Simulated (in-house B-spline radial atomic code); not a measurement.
## Ionising Lr⁵⁺ with different functionals

Computed with a B-spline radial code for spherical atoms: scalar-relativistic (spin-free X2C) Hamiltonian, Fermi nucleus of rms radius 5.94651 fm, spin-polarised at highest spin, spherical fractional occupations for the functionals, and exact exchange of hybrids averaged over the configuration. The ionisation energy is the difference of two self-consistent energies, [Rn] 5f12 → [Rn] 5f11, without Breit or QED terms; ε is the level of the shell that loses the electron (its least bound occupied spin orbital). There is no spin-orbit coupling in this Hamiltonian.

```json
{"method": "PBE0", "rung": "global hybrid", "ΔSCF (eV)": "?", "-ε(5f) (eV)": "?"}
{"method": "B3LYP", "rung": "global hybrid", "ΔSCF (eV)": "?", "-ε(5f) (eV)": "?"}
{"method": "TPSSh", "rung": "global hybrid", "ΔSCF (eV)": "82.37", "-ε(5f) (eV)": "73.97"}
{"method": "BHandHLYP", "rung": "global hybrid", "ΔSCF (eV)": "81.63", "-ε(5f) (eV)": "78.33"}
{"method": "r2SCAN0", "rung": "global hybrid", "ΔSCF (eV)": "82.27", "-ε(5f) (eV)": "75.82"}
{"method": "B97-1", "rung": "global hybrid", "ΔSCF (eV)": "82.31", "-ε(5f) (eV)": "75.29"}
{"method": "HSE06", "rung": "range-separated hybrid", "ΔSCF (eV)": "82.23", "-ε(5f) (eV)": "75.32"}
{"method": "wB97X", "rung": "range-separated hybrid", "ΔSCF (eV)": "82.12", "-ε(5f) (eV)": "78.09"}
{"method": "CAM-B3LYP", "rung": "range-separated hybrid", "ΔSCF (eV)": "82.19", "-ε(5f) (eV)": "77.10"}
{"method": "LC-wPBE", "rung": "range-separated hybrid", "ΔSCF (eV)": "82.38", "-ε(5f) (eV)": "78.24"}
```

**Question.** What does PBE0 give?

**Answer.** ΔSCF 82.29 eV, and -ε(5f) = 75.78 eV.

**Question.** What does B3LYP give?

**Answer.** ΔSCF 82.29 eV, and -ε(5f) = 75.16 eV.

**Question.** Among the functionals, which spreads more, the ΔSCF values or the orbital energies?

**Answer.** The orbital energies: ΔSCF values span about 0.74 eV and the orbital energies 4.36 eV; here energy differences depend much less on the functional than eigenvalues do.

**Question.** How do they compare with the NIST value?

**Answer.** NIST lists 80 eV ± 2 (tabulated theory, ground level to ground level). Errors run from +1.63 to +2.38 eV; all lie within about twice that uncertainty, so the table can't rank the methods.

Run times: 10 timed runs behind this took 0.77 to 5.7 s of wall time each (median 1 s), on one thread (processor not recorded).
